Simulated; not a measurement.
Problem. Neutral flerovium, 114 electrons, occupied as [Rn] 5f14 6d9 7s2 7p2 7d1 (a chosen configuration; the ground configuration is not known). All-electron calculation, scalar-relativistic Kohn-Sham, BLYP, spin-unpolarised, spherical densities, finite nucleus; Fermi nuclear charge, rms radius 6.1 fm (estimated from 0.836 A^(1/3) + 0.57 fm). Program: a radial shooting solver on a logarithmic mesh with Libxc functionals. Some entries of the table are withheld. Estimate them.

orbital  occ.  eigenvalue (hartree)  <1/r> (bohr^-1)  <r^2> (bohr^2)
1s          2                   (1)            196.3       0.0001318
2s          2             -1524.136            46.33        0.001910
2p          6             -1129.821            32.17        0.002034
3s          2             -410.5722            16.41         0.01249
3p          6             -305.6680            12.60         0.01526
3d         10             -244.3550            11.29         0.01310
4s          2             -118.5924            7.157         0.05575
4p          6             -84.68354            5.741         0.07158
4d         10             -61.38061            5.122         0.07732
4f         14                   (2)            4.755         0.06955
5s          2             -31.57886            3.398          0.2135
5p          6             -20.23777            2.751          0.2897
5d         10                   (3)            2.352          0.3700
6s          2              -6.26803            1.563          0.8652
5f         14              -3.91586            1.926          0.5231
6p          6              -3.13664            1.200           1.354
6d          9              -0.88557           0.8580           2.589
7s          2              -0.77534           0.6154           4.873
7p          2              -0.25500              (4)           11.09
7d          1              -0.02062           0.1465           90.03

Solution. 
(1) 1s eigenvalue (hartree): -7417.847
(2) 4f eigenvalue (hartree): -40.07615
(3) 5d eigenvalue (hartree): -11.69208
(4) 7p <1/r> (bohr^-1): 0.4012

The calculation behind this took 0.2 s (wall time) on one thread (processor not recorded).
